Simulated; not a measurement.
Consider the ligand exchange at the Si–S bond: `CS[SiH2][SiH2]N` + NH₃ → `N[SiH2][SiH2]N` + CH₃SH.

Calculated with an electronic-structure code (gas phase, PBE0-D4/def2-TZVP geometries, no zero-point term in ΔE). CCSD(T)/CBS adds triple-zeta CCSD(T) − MP2 to the extrapolated MP2 energy (def2 sets, frozen cores). This one scheme is used for every species. Functionals use def2-TZVPP. Each species was taken in one conformer, which may not be the lowest.

```
             level  ΔE (kJ/mol)  difference from CCSD(T)/CBS
            PBE-D4         31.9                          7.2
           PBE0-D4         29.5                          4.8
            B2PLYP         16.3                         -8.4
            r2SCAN         24.4                         -0.3
              PBE0         23.4                         -1.3
    MP2/def2-TZVPP         24.4                         -0.3
   CCSD/def2-TZVPP         16.2                         -8.5
     HF/def2-QZVPP          3.2                        -21.5
SCS-MP2/def2-QZVPP         20.2                         -4.5
      HF/CBS(def2)          3.1                        -21.6
       CCSD(T)/CBS         24.7                            0
```

Largest T1 diagnostic among the species: 0.011.

The D4 term adds +10.4 kJ/mol with B3LYP and +6.1 kJ/mol with PBE0; it sums over pairs of atoms, weighted by their polarisabilities, and B3LYP, whose exchange is more repulsive, gets the larger term. In def2-TZVPP, CCSD(T) changes the Hartree–Fock value by +16.3 kJ/mol (the triples alone add +3.9 kJ/mol) and MP2 changes it by +20.5 kJ/mol.

B3LYP here is the variant with VWN-RPA as its local correlation; programs differ in this.

CCSD(T)/CBS has its own doubt, a few kJ/mol and more with outer-core shells, so smaller differences from it don't rank the levels.

Wall times of runs on species here (4 to 14 atoms): PBE0-D4/def2-TZVPP single point (4 runs), 0.35 to 2 s each on 2 to 4 threads, plus one NVIDIA H100 GPU for one of the runs; CCSD(T)/def2-QZVPP single point (2 runs), 10 to 14 s each on 2 to 4 threads. They ran on AMD EPYC 7R13 or Intel Xeon 6975P-C. The hosts and some GPUs were shared, so the times are rough. The program was a development build.
